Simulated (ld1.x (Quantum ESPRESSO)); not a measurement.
LDA (PZ) TM dataset for Sm, scalar-relativistic all-electron reference.

The input file (ld1.x (Quantum ESPRESSO) 7.5):

```
&input
   title='Sm', zed=62., rel=1, dft='PZ', iswitch=3,
   config='[Xe] 4f5 5d1 6s2 6p0',
   nld=4, rlderiv=3.10, eminld=-4.0, emaxld=5.0, deld=0.02
 /
 &inputp
   pseudotype=2, tm=.true., lloc=2,
   nlcc=.false.,
   file_pseudopw='Sm.UPF', file_wfcaegen='ae.wfc', file_wfcncgen='nc.wfc', file_beta='beta', file_chi='chi'
 /
4
6S  1  0   2.00   0.00  2.50  2.50  0.0
5P  2  1   6.00   0.00  2.85  2.85  0.0
4F  4  3   5.00   0.00  1.60  1.60  0.0
5D  3  2   1.00   0.00  2.75  2.75  0.0
 &test
   configts(1)='4f5 5p6 5d1 6s2 6p0'
 /
```

Command:

```bash
ld1.x < Sm.in > Sm.out
```

The program printed (shortened: banner, matrices, multipoles, cross overlaps and the repeated all-electron block are left out):

```
Program LD1 v.7.5
     --------------------------- All-electron run ----------------------------

     Sm
     scalar relativistic calculation

     atomic number is 62.00
     dft =PZ   lsd =0 sic =0 latt =0  beta=0.20 tr2=1.0E-14
     Exchange-correlation= PZ
                           (   1   1   0   0   0   0   0)
     mesh =1259 r(mesh) =  99.27220 a.u. xmin = -7.00 dx = 0.01250
     1 Ry =  13.60569312 eV, c = 137.03599908

     n l     nl                  e(Ry)          e(Ha)          e(eV)
     1 0     1S 1( 2.00)     -3428.0571     -1714.0286    -46641.0932
     2 0     2S 1( 2.00)      -560.6745      -280.3373     -7628.3654
     2 1     2P 1( 6.00)      -500.4104      -250.2052     -6808.4298
     3 0     3S 1( 2.00)      -123.2490       -61.6245     -1676.8882
     3 1     3P 1( 6.00)      -104.4105       -52.2053     -1420.5773
     4 0     4S 1( 2.00)       -24.8636       -12.4318      -338.2864
     4 1     4P 1( 6.00)       -18.6578        -9.3289      -253.8520
     3 2     3D 1(10.00)       -78.8443       -39.4222     -1072.7318
     5 0     5S 1( 2.00)        -3.4427        -1.7213       -46.8400
     5 1     5P 1( 6.00)        -1.9171        -0.9585       -26.0834
     4 2     4D 1(10.00)        -9.9466        -4.9733      -135.3298
     4 3     4F 1( 5.00)        -0.6005        -0.3002        -8.1700
     5 2     5D 1( 1.00)        -0.2125        -0.1063        -2.8916
     6 0     6S 1( 2.00)        -0.3045        -0.1522        -4.1423
     6 1     6P 1( 0.00)        -0.1028        -0.0514        -1.3993

     final scf error:  3.8E-15 reached in  31 iterations

     Etot =  -20839.778157 Ry,  -10419.889079 Ha, -283539.626357 eV

     Ekin =   22272.899428 Ry,   11136.449714 Ha,  303038.234573 eV
     Encl =  -50721.267141 Ry,  -25360.633570 Ha, -690097.995529 eV
     Eh   =    8063.929681 Ry,    4031.964840 Ha,  109715.352605 eV
     Exc  =    -455.340125 Ry,    -227.670062 Ha,   -6195.218006 eV

     normalization and overlap integrals

     s(1S/1S) =  1.000000  <r> =   0.0228  <r2> =    0.0007  r(max) =   0.0144
     s(2S/2S) =  1.000000  <r> =   0.0971  <r2> =    0.0111  r(max) =   0.0819
     s(2P/2P) =  1.000000  <r> =   0.0855  <r2> =    0.0089  r(max) =   0.0662
     s(3S/3S) =  1.000000  <r> =   0.2553  <r2> =    0.0744  r(max) =   0.2341
     s(3P/3P) =  1.000000  <r> =   0.2535  <r2> =    0.0745  r(max) =   0.2283
     s(4S/4S) =  1.000000  <r> =   0.5787  <r2> =    0.3780  r(max) =   0.5408
     s(4P/4P) =  1.000000  <r> =   0.6123  <r2> =    0.4264  r(max) =   0.5615
     s(3D/3D) =  1.000000  <r> =   0.2311  <r2> =    0.0628  r(max) =   0.1869
     s(5S/5S) =  1.000000  <r> =   1.3858  <r2> =    2.1608  r(max) =   1.2497
     s(5P/5P) =  1.000000  <r> =   1.6198  <r2> =    2.9825  r(max) =   1.4160
     s(4D/4D) =  1.000000  <r> =   0.6679  <r2> =    0.5175  r(max) =   0.5830
     s(4F/4F) =  1.000000  <r> =   0.9240  <r2> =    1.1257  r(max) =   0.6052
     s(5D/5D) =  1.000000  <r> =   2.8444  <r2> =    9.9178  r(max) =   2.0347
     s(6S/6S) =  1.000000  <r> =   4.0548  <r2> =   18.6686  r(max) =   3.4396
     s(6P/6P) =  1.000000  <r> =   5.6218  <r2> =   36.3126  r(max) =   4.6430

     ------------------------ End of All-electron run ------------------------

     --------------------- Generating NC pseudopotential ---------------------

      Generating local pot.: lloc=2, matching radius rcloc =   2.7500

      Wfc   6S  rcut= 2.516  Using Troullier-Martins method

      Wfc   5P  rcut= 2.852  Using Troullier-Martins method

      Wfc   4F  rcut= 1.605  Using Troullier-Martins method

     ------------------- End of pseudopotential generation -------------------

     Computing logarithmic derivative in   3.09298
     Computing logarithmic derivative in   3.09298
     Computing the partial wave expansion
     R is outside the sphere for l=    0 j= 0.00
     R is outside the sphere for l=    1 j= 0.00
       no projector for channel:   2
     R is outside the sphere for l=    3 j= 0.00

     ---------------------- Testing the pseudopotential ----------------------

     Sm
     scalar relativistic calculation

     atomic number is 62.00   valence charge is 14.00
     dft =PZ   lsd =0 sic =0 latt =0  beta=0.20 tr2=1.0E-14
     mesh =1259 r(mesh) =  99.27220 xmin = -7.00 dx = 0.01250

     n l     nl             e AE (Ry)        e PS (Ry)    De AE-PS (Ry)
     4 3     4F   1( 5.00)       -0.60049       -0.60049        0.00000
     2 1     5P   1( 6.00)       -1.91709       -1.91709       -0.00000
     3 2     5D   1( 1.00)       -0.21253       -0.21253        0.00000
     1 0     6S   1( 2.00)       -0.30446       -0.30445       -0.00000
     3 1     6P   1( 0.00)       -0.10285       -0.11212        0.00927  !

     eps = 4.0E-15  iter =  7

     Etot =  -20839.778157 Ry,  -10419.889079 Ha, -283539.626357 eV
     Etotps =  -117.610812 Ry,     -58.805406 Ha,   -1600.176623 eV

     Ekin =     130.078033 Ry,      65.039017 Ha,    1769.801802 eV
     Encl =    -251.263972 Ry,    -125.631986 Ha,   -3418.620499 eV
     Ehrt =     106.761546 Ry,      53.380773 Ha,    1452.564828 eV
     Ecxc =     -14.402686 Ry,      -7.201343 Ha,    -195.958521 eV
     Epseu=     -88.783733 Ry,     -44.391867 Ha,   -1207.964231 eV

     ---------------------- End of pseudopotential test ----------------------
```

Note: ghost state, extra bound levels that the all-electron valence spectrum of the same l lacks: s at -19.2 eV. A true bound ghost makes a file unfit for plane-wave use.

Generation and configuration tests took about 3.7 s on one core of a shared server CPU.

Transferability test of the new file with ld1.x, input:

```
&input
   title='Sm', zed=62., rel=1, dft='PZ', iswitch=2,
   config='[Xe] 4f5 5d1 6s2 6p0'
 /
 &test
   file_pseudo='Sm.UPF', nconf=10,
   configts(1)='4f5 5p6 5d1 6s2 6p0',
   configts(2)='4f6 5p6 5d0 6s2 6p0',
   configts(3)='4f6 5p6 5d0 6s1 6p0',
   configts(4)='4f6 5p6 5d0 6s0 6p0',
   configts(5)='4f6 5p6 5d0 6s0 6p1',
   configts(6)='4f4 5p6 5d0 6s0 6p0',
   configts(7)='4f6 5p6 5d0 6s1.5 6p0',
   configts(8)='4f6 5p6 5d0.5 6s1.5 6p0',
   configts(9)='4f5 5p6 5d1 6s2 6p0', lsdts(9)=1,
   configts(10)='4f6 5p6 5d0 6s2 6p0', lsdts(10)=1
 /
```

```bash
ld1.x < Sm.test.in > Sm.test.out
```

Pseudopotential blocks of its output, shortened (energy terms left out; the distinct warnings before each block abridged to one line each):

```
     ---------------------- Testing the pseudopotential ----------------------

     n l     nl             e AE (Ry)        e PS (Ry)    De AE-PS (Ry)
     4 3     4F   1( 5.00)       -0.60049       -0.60049        0.00000
     2 1     5P   1( 6.00)       -1.91709       -1.91709       -0.00000
     3 2     5D   1( 1.00)       -0.21253       -0.21253        0.00000
     1 0     6S   1( 2.00)       -0.30446       -0.30445       -0.00000
     3 1     6P   1( 0.00)       -0.10285       -0.11212        0.00927  !

     eps = 4.8E-15  iter =  6

     Etot =  -20839.778157 Ry,  -10419.889079 Ha, -283539.626357 eV
     Etotps =  -117.610813 Ry,     -58.805407 Ha,   -1600.176633 eV

     ---------------------- End of pseudopotential test ----------------------

          ---------------------- Testing the pseudopotential ----------------------

     n l     nl             e AE (Ry)        e PS (Ry)    De AE-PS (Ry)
     4 3     4F   1( 6.00)       -0.19585       -0.15873       -0.03712  !
     2 1     5P   1( 6.00)       -1.71389       -1.68179       -0.03210  !
     3 2     5D   1( 0.00)       -0.13495       -0.13081       -0.00414
     1 0     6S   1( 2.00)       -0.27386       -0.26515       -0.00871  !
     3 1     6P   1( 0.00)       -0.09236       -0.09658        0.00422

     eps = 9.8E-15  iter = 19

     Etot =  -20839.998457 Ry,  -10419.999229 Ha, -283542.623691 eV
     Etotps =  -117.814791 Ry,     -58.907396 Ha,   -1602.951893 eV
     dEtot_ae =      -0.220300 Ry
     dEtot_ps =      -0.203978 Ry,   Delta E=      -0.016322 Ry

     ---------------------- End of pseudopotential test ----------------------

          ---------------------- Testing the pseudopotential ----------------------

     n l     nl             e AE (Ry)        e PS (Ry)    De AE-PS (Ry)
     4 3     4F   1( 6.00)       -0.64981       -0.63025       -0.01956  !
     2 1     5P   1( 6.00)       -2.17094       -2.14594       -0.02500  !
     3 2     5D   1( 0.00)       -0.54685       -0.54325       -0.00360
     1 0     6S   1( 1.00)       -0.63813       -0.63111       -0.00702  !
     3 1     6P   1( 0.00)       -0.40060       -0.40779        0.00719  !

     eps = 2.9E-15  iter = 20

     Etot =  -20839.546362 Ry,  -10419.773181 Ha, -283536.472628 eV
     Etotps =  -117.370941 Ry,     -58.685471 Ha,   -1596.913009 eV
     dEtot_ae =       0.231795 Ry
     dEtot_ps =       0.239872 Ry,   Delta E=      -0.008077 Ry

     ---------------------- End of pseudopotential test ----------------------

          ---------------------- Testing the pseudopotential ----------------------

     n l     nl             e AE (Ry)        e PS (Ry)    De AE-PS (Ry)
     4 3     4F   1( 6.00)       -1.17603       -1.17277       -0.00325
     2 1     5P   1( 6.00)       -2.69883       -2.68201       -0.01682  !
     3 2     5D   1( 0.00)       -1.01283       -1.01359        0.00076
     1 0     6S   1( 0.00)       -1.01374       -1.01275       -0.00099
     3 1     6P   1( 0.00)       -0.71119       -0.72871        0.01752  !

     eps = 7.4E-15  iter = 20

     Etot =  -20838.716271 Ry,  -10419.358136 Ha, -283525.178661 eV
     Etotps =  -116.544809 Ry,     -58.272405 Ha,   -1585.672913 eV
     dEtot_ae =       1.061886 Ry
     dEtot_ps =       1.066004 Ry,   Delta E=      -0.004118 Ry

     ---------------------- End of pseudopotential test ----------------------

          ---------------------- Testing the pseudopotential ----------------------

     n l     nl             e AE (Ry)        e PS (Ry)    De AE-PS (Ry)
     4 3     4F   1( 6.00)       -0.73812       -0.72059       -0.01752  !
     2 1     5P   1( 6.00)       -2.25992       -2.23189       -0.02803  !
     3 2     5D   1( 0.00)       -0.61533       -0.60825       -0.00707  !
     1 0     6S   1( 0.00)       -0.68804       -0.67953       -0.00850  !
     3 1     6P   1( 1.00)       -0.44714       -0.45216        0.00502  !

     eps = 7.7E-15  iter = 10

     Etot =  -20839.307741 Ry,  -10419.653870 Ha, -283533.226018 eV
     Etotps =  -117.145977 Ry,     -58.572988 Ha,   -1593.852212 eV
     dEtot_ae =       0.470416 Ry
     dEtot_ps =       0.464836 Ry,   Delta E=       0.005580 Ry

     ---------------------- End of pseudopotential test ----------------------

          Warning: n=4, l=3 expected 0 nodes, found 1
     ---------------------- Testing the pseudopotential ----------------------

     n l     nl             e AE (Ry)        e PS (Ry)    De AE-PS (Ry)
     4 3     4F   1( 4.00)       -3.83809       -3.78212       -0.05597  !
     2 1     5P   1( 6.00)       -4.78632       -4.79388        0.00756  !
     3 2     5D   1( 0.00)       -2.72039       -2.70394       -0.01645  !
     1 0     6S   1( 0.00)       -2.28995       -2.23766       -0.05229  !
     3 1     6P   1( 0.00)       -1.82485       -1.93725        0.11239  !

     eps = 6.4E-15  iter = 24

     Etot =  -20833.829755 Ry,  -10416.914878 Ha, -283458.694227 eV
     Etotps =  -111.697173 Ry,     -55.848586 Ha,   -1519.717453 eV
     dEtot_ae =       5.948402 Ry
     dEtot_ps =       5.913641 Ry,   Delta E=       0.034761 Ry

     ---------------------- End of pseudopotential test ----------------------

          ---------------------- Testing the pseudopotential ----------------------

     n l     nl             e AE (Ry)        e PS (Ry)    De AE-PS (Ry)
     4 3     4F   1( 6.00)       -0.41226       -0.38290       -0.02936  !
     2 1     5P   1( 6.00)       -1.93202       -1.90255       -0.02947  !
     3 2     5D   1( 0.00)       -0.33176       -0.32696       -0.00480
     1 0     6S   1( 1.50)       -0.45039       -0.44171       -0.00869  !
     3 1     6P   1( 0.00)       -0.24029       -0.24526        0.00497

     eps = 7.3E-16  iter = 20

     Etot =  -20839.818023 Ry,  -10419.909012 Ha, -283540.168766 eV
     Etotps =  -117.638716 Ry,     -58.819358 Ha,   -1600.556276 eV
     dEtot_ae =      -0.039866 Ry
     dEtot_ps =      -0.027903 Ry,   Delta E=      -0.011963 Ry

     ---------------------- End of pseudopotential test ----------------------

          ---------------------- Testing the pseudopotential ----------------------

     n l     nl             e AE (Ry)        e PS (Ry)    De AE-PS (Ry)
     4 3     4F   1( 6.00)       -0.15287       -0.12634       -0.02653  !
     2 1     5P   1( 6.00)       -1.67006       -1.64413       -0.02594  !
     3 2     5D   1( 0.50)       -0.11050       -0.10875       -0.00175
     1 0     6S   1( 1.50)       -0.25916       -0.25119       -0.00796  !
     3 1     6P   1( 0.00)       -0.08580       -0.08998        0.00417

     eps = 1.1E-15  iter = 13

     Etot =  -20839.926482 Ry,  -10419.963241 Ha, -283541.644417 eV
     Etotps =  -117.745493 Ry,     -58.872746 Ha,   -1602.009040 eV
     dEtot_ae =      -0.148325 Ry
     dEtot_ps =      -0.134679 Ry,   Delta E=      -0.013645 Ry

     ---------------------- End of pseudopotential test ----------------------

          Warning: n=2, l=1 expected 0 nodes, found 1
     ---------------------- Testing the pseudopotential ----------------------

     n l     nl             e AE (Ry)        e PS (Ry)    De AE-PS (Ry)
     4 3     4F   1( 5.00)       -0.69051       -0.79799        0.10748  !
     2 1     5P   1( 3.00)       -1.96768       -1.99187        0.02419  !
     3 2     5D   1( 1.00)       -0.23797       -0.23949        0.00153
     1 0     6S   1( 1.00)       -0.31755       -0.32037        0.00282
     3 1     6P   1( 0.00)       -0.10902       -0.12509        0.01607  !
     4 3     4F   2( 0.00)       -0.43156       -0.12947       -0.30209  !
     2 1     5P   2( 3.00)       -1.82871       -1.71892       -0.10979  !
     3 2     5D   2( 0.00)       -0.17167       -0.15763       -0.01404  !
     1 0     6S   2( 1.00)       -0.28412       -0.25957       -0.02454  !
     3 1     6P   2( 0.00)       -0.09375       -0.09438        0.00063

     eps = 1.4E-15  iter = 26

     Etot =  -20840.119121 Ry,  -10420.059561 Ha, -283544.265412 eV
     Etotps =  -118.557614 Ry,     -59.278807 Ha,   -1613.058515 eV
     dEtot_ae =      -0.340964 Ry
     dEtot_ps =      -0.946801 Ry,   Delta E=       0.605837 Ry

     ---------------------- End of pseudopotential test ----------------------

          BEWARE! Errors in PS-KS equations
     Warning: n=1, l=0 expected 0 nodes, found 1
     Warning: n=3, l=1 expected 1 nodes, found 3
     ---------------------- Testing the pseudopotential ----------------------

     n l     nl             e AE (Ry)        e PS (Ry)    De AE-PS (Ry)
     4 3     4F   1( 6.00)       -0.27680       -0.08304       -0.19376  !
     2 1     5P   1( 3.00)       -1.76081       -0.53410       -1.22672  !
     3 2     5D   1( 0.00)       -0.15008       -0.04502       -0.10505  !
     1 0     6S   1( 1.00)       -0.28023       -0.36677        0.08654  !
     3 1     6P   1( 0.00)       -0.09523       -0.09523        0.00000
     4 3     4F   2( 0.00)       -0.00840       -0.00840        0.00000
     2 1     5P   2( 3.00)       -1.62312       -0.45402       -1.16910  !
     3 2     5D   2( 0.00)       -0.11020       -0.03306       -0.07714  !
     1 0     6S   2( 1.00)       -0.26327       -0.34225        0.07898  !
     3 1     6P   2( 0.00)       -0.08852       -0.08852        0.00000

     eps = 4.3E-15  iter = 15

     Etot =  -20840.406394 Ry,  -10420.203197 Ha, -283548.173949 eV
     Etotps =    -4.171599 Ry,      -2.085799 Ha,     -56.757495 eV
     dEtot_ae =      -0.628236 Ry
     dEtot_ps =     113.439214 Ry,   Delta E=    -114.067451 Ry

     ---------------------- End of pseudopotential test ----------------------
```
